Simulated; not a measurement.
Reactions of CH$_{6}$ClNSn, SMILES `[CH3][SnH]([NH2])[Cl]`.

Program: an electronic-structure code. Geometries: PBE0-D4/def2-TZVP. ΔE: electronic, gas phase. CCSD(T)/CBS is the MP2 limit (def2-TZVPP, def2-QZVPP) plus CCSD(T) − MP2 in def2-TZVPP, frozen cores. This one scheme is used for every species, atoms too. No spin–orbit coupling; open shells (•) take unrestricted orbitals. Spin–orbit coupling would lower the free atoms: a little for Cl. Elements past krypton have def2 core potentials. For As, Sn outer-core shells are correlated without core-valence functions, so the limit isn't a true one: a few kJ/mol of doubt a bond, and 10 to 20 or more in all where bonds break to atoms. Scalar relativity is left out up to krypton. One conformer a species, not always the lowest.

Order these by ΔE at CCSD(T)/CBS, lowest first. (Best estimate.)
A. `[CH3][SnH]([NH2])[Cl]` + H₂ → `[NH2][SnH2][Cl]` + CH₄
B. `[CH3][SnH]([NH2])[Cl]` → Cl• + `[CH3][SnH][NH2]`•
C. `[CH3][SnH]([NH2])[Cl]` + `CC[AsH][SiH3]` → `[CH3][SnH]([SiH3])[Cl]` + `CC[AsH]N`
D. `[CH3][SnH]([NH2])[Cl]` + H₂O → `[CH3][SnH]([NH2])[OH]` + HCl
E. `[CH3][SnH]([NH2])[Cl]` + H₂O → `[NH2][SnH]([OH])[Cl]` + CH₄
F. `[CH3][SnH]([NH2])[Cl]` → `[CH3][Sn][Cl]` + NH₃
G. `[CH3][SnH]([NH2])[Cl]` + `CO[Si](C)(O)F` → `C[O][Sn]([CH3])([NH2])[Cl]` + `C[SiH](O)F`

E (-0.44 eV), A (-0.34 eV), F (+0.24 eV), C (+0.33 eV), D (+0.76 eV), G (+0.85 eV), B (+4.26 eV).

Largest T1 diagnostic: 0.016, for `[CH3][SnH][NH2]`•.

Wall times of runs on species here (2 to 14 atoms): PBE0-D4/def2-TZVPP single point (17 runs), 0.05 to 9 s each on 2 to 4 threads, plus one NVIDIA H100 GPU for 2 of the runs; PBE0-D4/def2-TZVP vibrational analysis (12 runs), 0.15 s to 3.4 min each on 2 to 4 threads. They ran on various AMD EPYC and Arm Neoverse processors (where recorded). Some hosts and some GPUs were shared, so the times are rough. The program was a development build.
